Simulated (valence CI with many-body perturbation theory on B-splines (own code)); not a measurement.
The numbers below are computed, except where a source is named.
Level structure of Es⁵⁰⁺

Level of theory: configuration interaction combined with many-body perturbation theory (CI+MBPT): three valence electrons over a frozen Dirac-Fock core [Kr] 4d10, a basis of 7 s, 7 p, 7 d, 7 f, 4 g, 2 h functions for each j, with the one-electron correlation potential Σ1, the two-electron term Σ2, the three-electron term Σ3, Breit, model QED; selected CI, second order for the rest, scaled by the run's own slope (own B-spline code, finite nucleus).

No measured spectrum was set against this ion. As an estimate, large intervals hold to a few tenths of a per cent, small ones and those within an open d or f shell to about a per cent. The list stops below the first excitations out of the core.

Levels 1 to 41 of 41, with energies above the lowest level, (4f5/2^3) J=9/2. "Leading %" is the weight of the configuration and term that name the level; weights of strongly mixed levels are sums over their largest components and can fall short. In the jj column 3d3/2^4 stands for four electrons in 3d with j = 3/2.

| No. | Configuration | Term | J | E (eV) | Leading % | Second component | g | Leading jj |
| --- | --- | --- | --- | --- | --- | --- | --- | --- |
| 1 | 4f3 | 4I° | 9/2 | 0.000 | 59 | 33 % 4f3 2H° | 0.811 | 4f5/2^3 (98 %) |
| 2 | 4f3 | 2D° | 3/2 | 8.175 | 43 | 34 % 4f3 4F° | 0.797 | 4f5/2^3 (98 %) |
| 3 | 4f3 | 4G° | 5/2 | 13.430 | 42 | 36 % 4f3 2F° | 0.800 | 4f5/2^3 (96 %) |
| 4 | 4f3 | 4I° | 11/2 | 20.351 | 87 | 12 % 4f3 2H° | 0.975 | 4f5/2^2 4f7/2 (99 %) |
| 5 | 4f3 | 2G° | 9/2 | 24.649 | 35 | 30 % 4f3 4I° | 0.991 | 4f5/2^2 4f7/2 (97 %) |
| 6 | 4f3 | 2K° | 13/2 | 27.463 | 54 | 35 % 4f3 4I° | 1.002 | 4f5/2^2 4f7/2 (94 %) |
| 7 | 4f3 | 4F° | 5/2 | 27.730 | 64 | 20 % 4f3 2D° | 0.992 | 4f5/2^2 4f7/2 (99 %) |
| 8 | 4f3 | 4S° | 3/2 | 28.032 | 37 | 32 % 4f3 4F° | 1.269 | 4f5/2^2 4f7/2 (99 %) |
| 9 | 4f3 | 2G° | 7/2 | 28.159 | 54 | 24 % 4f3 4F° | 0.988 | 4f5/2^2 4f7/2 (99 %) |
| 10 | 4f3 | 2L° | 15/2 | 31.334 | 45 | 42 % 4f3 2K° | 1.020 | 4f5/2^2 4f7/2 (95 %) |
| 11 | 4f3 | 4G° | 7/2 | 31.829 | 59 | 20 % 4f3 4F° | 1.061 | 4f5/2^2 4f7/2 (97 %) |
| 12 | 4f3 | 4D° | 1/2 | 34.315 | 63 | 37 % 4f3 2P° | 0.234 | 4f5/2^2 4f7/2 (99 %) |
| 13 | 4f3 | 4D° | 5/2 | 34.361 | 39 | 32 % 4f3 2D° | 1.089 | 4f5/2^2 4f7/2 (98 %) |
| 14 | 4f3 | 4D° | 3/2 | 34.454 | 43 | 36 % 4f3 2D° | 1.043 | 4f5/2^2 4f7/2 (96 %) |
| 15 | 4f3 | 2I° | 11/2 | 34.669 | 43 | 42 % 4f3 2H° | 1.036 | 4f5/2^2 4f7/2 (97 %) |
| 16 | 4f3 | 2H° | 9/2 | 37.445 | 36 | 26 % 4f3 2G° | 1.069 | 4f5/2^2 4f7/2 (88 %) |
| 17 | 4f3 | 4I° | 13/2 | 44.212 | 65 | 32 % 4f3 2K° | 1.044 | 4f5/2 4f7/2^2 (95 %) |
| 18 | 4f3 | 2H° | 9/2 | 48.377 | 41 | 32 % 4f3 4F° | 1.070 | 4f5/2 4f7/2^2 (98 %) |
| 19 | 4f3 | 4F° | 7/2 | 48.735 | 30 | 28 % 4f3 4D° | 1.179 | 4f5/2 4f7/2^2 (55 %) |
| 20 | 4f3 | 4I° | 15/2 | 49.372 | 50 | 42 % 4f3 2L° | 1.073 | 4f5/2 4f7/2^2 (88 %) |
| 21 | 4f3 | 2H° | 11/2 | 49.688 | 68 | 16 % 4f3 4G° | 1.089 | 4f5/2 4f7/2^2 (95 %) |
| 22 | 4f3 | 2G° | 7/2 | 50.412 | 33 | 26 % 4f3 4D° | 1.132 | 4f5/2 4f7/2^2 (66 %) |
| 23 | 4f3 | 4S° | 3/2 | 51.007 | 39 | 30 % 4f3 2D° | 1.279 | 4f5/2 4f7/2^2 (98 %) |
| 24 | 4f3 | 2D° | 5/2 | 53.458 | 68 | 21 % 4f3 4F° | 1.169 | 4f5/2 4f7/2^2 (98 %) |
| 25 | 4f3 | 4G° | 9/2 | 53.832 | 44 | 36 % 4f3 2H° | 1.092 | 4f5/2 4f7/2^2 (94 %) |
| 26 | 4f3 | 2P° | 1/2 | 55.583 | 63 | 37 % 4f3 4D° | 0.413 | 4f5/2 4f7/2^2 (99 %) |
| 27 | 4f3 | 2I° | 11/2 | 55.617 | 37 | 36 % 4f3 4G° | 1.087 | 4f5/2 4f7/2^2 (97 %) |
| 28 | 4f3 | 2I° | 13/2 | 56.414 | 86 | 14 % 4f3 2K° | 1.050 | 4f5/2 4f7/2^2 (99 %) |
| 29 | 4f3 | 2L° | 17/2 | 57.392 | 100 |  | 1.051 | 4f5/2 4f7/2^2 (100 %) |
| 30 | 4f3 | 2D° | 3/2 | 57.939 | 46 | 40 % 4f3 4D° | 1.000 | 4f5/2 4f7/2^2 (98 %) |
| 31 | 4f3 | 2F° | 5/2 | 59.488 | 48 | 30 % 4f3 4D° | 0.977 | 4f5/2 4f7/2^2 (98 %) |
| 32 | 4f3 | 2F° | 7/2 | 62.465 | 37 | 28 % 4f3 2G° | 1.136 | 4f5/2 4f7/2^2 (78 %) |
| 33 | 4f3 | 2G° | 9/2 | 64.430 | 76 | 17 % 4f3 2H° | 1.077 | 4f5/2 4f7/2^2 (88 %) |
| 34 | 4f3 | 2F° | 7/2 | 67.099 | 51 | 38 % 4f3 2G° | 1.058 | 4f5/2 4f7/2^2 (92 %) |
| 35 | 4f3 | 2K° | 15/2 | 69.878 | 51 | 36 % 4f3 4I° | 1.092 | 4f7/2^3 (93 %) |
| 36 | 4f3 | 2G° | 9/2 | 73.586 | 50 | 24 % 4f3 4F° | 1.110 | 4f7/2^3 (92 %) |
| 37 | 4f3 | 2F° | 5/2 | 75.304 | 44 | 42 % 4f3 2D° | 1.038 | 4f5/2 4f7/2^2 (68 %) |
| 38 | 4f3 | 2H° | 11/2 | 76.379 | 52 | 33 % 4f3 4G° | 1.117 | 4f7/2^3 (96 %) |
| 39 | 4f3 | 2D° | 3/2 | 76.694 | 44 | 38 % 4f3 2P° | 1.100 | 4f7/2^3 (99 %) |
| 40 | 4f3 | 2F° | 5/2 | 87.826 | 69 | 22 % 4f3 2D° | 0.967 | 4f7/2^3 (67 %) |
| 41 | 4f3 | 2F° | 7/2 | 90.984 | 64 | 21 % 4f3 2G° | 1.109 | 4f7/2^3 (90 %) |

Where two levels of one J and parity lie close, their mixing, g and order are uncertain.

The ionisation energy to 4f2 3H_4 of the next ion comes out as 2719.9 eV (NIST: 2680 ± 140 eV (theoretical)). All 41 levels together are meant to be complete up to 273.826 eV.

Run time: the calculation behind this took 42 s of wall time on one thread of Intel Xeon at 2.3 GHz. The host was shared with other jobs, which can slow a run.
